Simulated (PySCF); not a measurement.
Identify the unknown among the candidates.

All candidates are C3H11ClOSi2.

- 13C NMR: chemical shifts (computed TMS as zero) by class: 54.2 (1 C), 28.9 (1 C), -1.6 (1 C) ppm [GIAO PBE0/pcSseg-1]
- 1H NMR: chemical shifts (computed TMS as zero) by class: 5.71 (1 H), 4.11 (1 H), 3.73 (3 H), 3.65 (1 H), 3.21 (1 H), 3.13 (1 H), 0.31 (3 H) ppm [GIAO PBE0/pcSseg-1]
- UV, strongest line: among the 8 lowest singlet transitions: S4 at 6.74 eV (184 nm, f = 0.027) [TDDFT PBE0/def2-SVPD]
- UV, first state: lowest singlet excitation: 6.48 eV (191 nm, f = 0.015) [TDDFT PBE0/def2-SVPD]
- NMR, other nuclei: isotropic shieldings of nuclei other than C and H, by class: 335 (1 O), 353 (1 Si), 419 (1 Si), 907 (1 Cl) ppm [GIAO PBE0/pcSseg-1]
- Triplet: lowest triplet excitation (Tamm–Dancoff): 5.75 eV [TDA PBE0/def2-SVPD]
- Rotational structure: rotational constants A, B, C: 2.071, 0.731, 0.659 GHz [GFN2-xTB]
- Polarisability: 109.8 au [PBE0/def2-SVPD]
- Dipole: 2.33 D [PBE0/def2-SVPD]

Gas-phase values; electronic properties from PySCF, density fitting. Levels stand in brackets. The structure is a single GFN2-xTB conformer in the gas phase; no vibrational or solvent corrections. Each NMR value is the plain mean over a class of atoms that symmetry, rotation or inversion makes alike.

**Question.** Which candidate is it?
A. `C[SiH2]O[Si@@H](C)CCl`
B. `CO[Si@H](CCl)[SiH2]C`
C. `CO[Si@H](C)[SiH2]CCl`

**Answer.** C. It is `CO[Si@H](C)[SiH2]CCl`. Numbering: `[CH3:1][O:2][Si@H:3]([CH3:4])[SiH2:5][CH2:6][Cl:7]`. Its formula, C3H11ClOSi2, gives 0 degrees of unsaturation, so no ring and no π bond. 3 carbons fall into 3 classes; from least to most shielded: methoxy carbon [C1] (54.2 ppm), sp3 C–Cl carbon [C6] (28.9 ppm), Si-methyl carbon [C4] (-1.6 ppm). Hydrogen classes from least to most shielded: 1 H on an oxygen-bound silicon, Si3 (5.71 ppm), 1 H on an SiH2 silicon, Si5 (4.11 ppm), 3 H on a methoxy carbon, C1 (3.73 ppm), 1 H on an SiH2 silicon, Si5 (3.65 ppm), 1 H on an sp3 C–Cl carbon, C6 (3.21 ppm), 1 H on an sp3 C–Cl carbon, C6 (3.13 ppm), 3 H on an Si-methyl carbon, C4 (0.31 ppm, a mean of values up to 1.0 ppm apart in this geometry). The other shieldings belong to: 335 ppm, silyl ether oxygen [O2]; 353 ppm, oxygen-bound silicon [Si3]; 419 ppm, SiH2 silicon [Si5]; 907 ppm, alkyl chlorine [Cl7]. The optimised geometry has point group C1 and is an asymmetric top.

The others, at the same levels:
- `C[SiH2]O[Si@@H](C)CCl` fails: its computed 13C shifts are 35.3 (1 C), 0.6 (1 C), 0.0 (1 C) ppm, 1H shifts are 5.36 (1 H), 5.19 (1 H), 5.05 (1 H), 2.82 (1 H), 2.73 (1 H), 0.40 (3 H), 0.14 (3 H) ppm and rotational constant A is 1.377 GHz (against 2.071 GHz).
- `CO[Si@H](CCl)[SiH2]C` fails: its computed 13C shifts are 54.3 (1 C), 37.8 (1 C), -8.1 (1 C) ppm, lowest singlet excitation is 6.05 eV (205 nm, f = 0.013) (against 6.48 eV) and lowest triplet excitation (Tamm–Dancoff) is 5.42 eV (against 5.75 eV).

Each candidate is one conformer, not necessarily the lowest. The conformers computed, where there is a choice (atom-mapped SMILES and torsion angles):
- `[CH3:1][O:2][Si@H:3]([CH3:4])[SiH2:5][CH2:6][Cl:7]`: C1–O2–Si3–C4 -56°, O2–Si3–Si5–C6 -69°, Si3–Si5–C6–Cl7 -57°
- `[CH3:1][SiH2:2][O:3][Si@@H:4]([CH3:5])[CH2:6][Cl:7]`: C1–Si2–O3–Si4 57°, Si2–O3–Si4–C5 -142°, O3–Si4–C6–Cl7 58°
- `[CH3:1][O:2][Si@H:3]([CH2:4][Cl:5])[SiH2:6][CH3:7]`: C1–O2–Si3–C4 175°, O2–Si3–C4–Cl5 -80°, O2–Si3–Si6–C7 36°

Timing: 6 timed runs behind this (inputs of 18 atoms) took 36 s to 2.4 min of wall time each (median 88 s), on one thread of various Arm Neoverse and Intel Xeon processors. For example: PBE0/pcSseg-1 NMR shielding (3 runs), 36 s to 1.8 min each; TDDFT PBE0/def2-SVPD (2 runs), 68 s to 2 min each. The times give a sense of scale, and aren't a controlled comparison. The hosts were shared with other jobs, which can slow a run.
